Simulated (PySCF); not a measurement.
Isomers of C6H8F3P.

All values: PBE0/pcSseg-1 (PySCF) at PBE0-D3(BJ)/def2-SVP geometries, gas phase, one conformer each.

Task: Rank by LUMO energy, lowest first.
A. `CC1=CCP(C(F)(F)F)C1`
B. `[CH3:1][CH:2]([CH3:3])[C:4]1=[CH:5][P:6]1[C:7]([F:8])([F:9])[F:10]` with C1–C2–C4–C5 0°
C. `[CH3:1][C:2]1=[CH:3][P:4]1[CH2:5][CH2:6][C:7]([F:8])([F:9])[F:10]` with C3–P4–C5–C6 66°, P4–C5–C6–C7 179°
D. `[CH3:1][C:2]1=[C:3]([C:4]([F:5])([F:6])[F:7])[PH:8][CH2:9][CH2:10]1` with C2–C3–P8–C9 -18°, C3–P8–C9–C10 26°, P8–C9–C10–C2 -29°, C1–C2–C10–C9 -166°
E. `[CH3:1][C:2]#[C:3][P:4]([CH3:5])[CH2:6][C:7]([F:8])([F:9])[F:10]` with C3–P4–C6–C7 -178°

Result: D (-0.67 eV), B (-0.42 eV), C (-0.23 eV), E (0.02 eV), A (0.23 eV).

Task: Rank by the highest Hirshfeld charge on any atom, highest value first.
A. `[CH3:1][CH:2]([CH3:3])[C:4]1=[CH:5][P:6]1[C:7]([F:8])([F:9])[F:10]` with C1–C2–C4–C5 0°
B. `CC1=CCP(C(F)(F)F)C1`
C. `[CH3:1][C:2]1=[CH:3][P:4]1[CH2:5][CH2:6][C:7]([F:8])([F:9])[F:10]` with C3–P4–C5–C6 66°, P4–C5–C6–C7 179°
D. `[CH2:1]=[P@@:2]1([C:3]([F:4])=[C:5]([F:6])[F:7])[CH2:8][C@H:9]1[CH3:10]` with C1–P2–C3–F4 98°

Result: D (+0.298 e), C (+0.258 e), B (+0.205 e), A (+0.189 e).

Task: Rank by the lowest IAO charge on any atom, highest value first.
A. `CC1=CCP(C(F)(F)F)C1`
B. `[CH2:1]=[P@@:2]1([C:3]([F:4])=[C:5]([F:6])[F:7])[CH2:8][C@H:9]1[CH3:10]` with C1–P2–C3–F4 98°
C. `[CH3:1][CH:2]([CH3:3])[C:4]1=[CH:5][P:6]1[C:7]([F:8])([F:9])[F:10]` with C1–C2–C4–C5 0°
D. `[CH3:1][C:2]#[C:3][P:4]([CH3:5])[CH2:6][C:7]([F:8])([F:9])[F:10]` with C3–P4–C6–C7 -178°
E. `[CH3:1][C:2]1=[C:3]([C:4]([F:5])([F:6])[F:7])[PH:8][CH2:9][CH2:10]1` with C2–C3–P8–C9 -18°, C3–P8–C9–C10 26°, P8–C9–C10–C2 -29°, C1–C2–C10–C9 -166°

Result: C (-0.407 e), E (-0.429 e), A (-0.446 e), D (-0.603 e), B (-0.908 e).

All values together:

```
                      SMILES  μ (D)  HOMO (eV)  LUMO (eV)  lowest IAO charge (e)  highest IAO charge (e)  lowest Hirshfeld charge (e)  highest Hirshfeld charge (e)
           CC#CP(C)CC(F)(F)F   3.56      -6.72       0.02             -0.603 (C)              +0.812 (C)                   -0.165 (C)                    +0.256 (C)
           CC1=CP1CCC(F)(F)F   2.91      -6.68      -0.23             -0.457 (C)              +0.812 (C)                   -0.135 (C)                    +0.258 (C)
         CC1=C(C(F)(F)F)PCC1   3.64      -6.68      -0.67             -0.429 (C)              +0.802 (C)                   -0.115 (C)                    +0.252 (C)
C=[P@@]1(C(F)=C(F)F)C[C@H]1C   2.29      -5.58      -0.38             -0.908 (C)              +1.050 (P)                   -0.307 (C)                    +0.298 (P)
           CC1=CCCP1C(F)(F)F   2.67      -6.97      -0.37             -0.439 (C)              +0.623 (C)                   -0.120 (C)                    +0.203 (C)
         CC1=CCP(C(F)(F)F)C1   2.72      -7.12       0.23             -0.446 (C)              +0.625 (C)                   -0.118 (C)                    +0.205 (C)
         CC(C)C1=CP1C(F)(F)F   3.22      -7.22      -0.42             -0.407 (C)              +0.610 (C)                   -0.111 (C)                    +0.189 (C)
```

Conformers: `[CH3:1][C:2]#[C:3][P:4]([CH3:5])[CH2:6][C:7]([F:8])([F:9])[F:10]` with C3–P4–C6–C7 -178°; `[CH3:1][C:2]1=[CH:3][P:4]1[CH2:5][CH2:6][C:7]([F:8])([F:9])[F:10]` with C3–P4–C5–C6 66°, P4–C5–C6–C7 179°; `[CH3:1][C:2]1=[C:3]([C:4]([F:5])([F:6])[F:7])[PH:8][CH2:9][CH2:10]1` with C2–C3–P8–C9 -18°, C3–P8–C9–C10 26°, P8–C9–C10–C2 -29°, C1–C2–C10–C9 -166°; `[CH2:1]=[P@@:2]1([C:3]([F:4])=[C:5]([F:6])[F:7])[CH2:8][C@H:9]1[CH3:10]` with C1–P2–C3–F4 98°; `[CH3:1][C:2]1=[CH:3][CH2:4][CH2:5][P:6]1[C:7]([F:8])([F:9])[F:10]` with C2–C3–C4–C5 -13°, C3–C4–C5–P6 17°, C4–C5–P6–C7 84°, C1–C2–P6–C5 -173°; `[CH3:1][CH:2]([CH3:3])[C:4]1=[CH:5][P:6]1[C:7]([F:8])([F:9])[F:10]` with C1–C2–C4–C5 0°.

Run times: 7 timed runs behind this (PBE0/pcSseg-1 NMR shielding; inputs of 18 atoms) took 43 to 74 s of wall time each (median 45 s), on one thread of various Arm Neoverse and Intel Xeon processors. The hosts were shared with other jobs, which can slow a run.
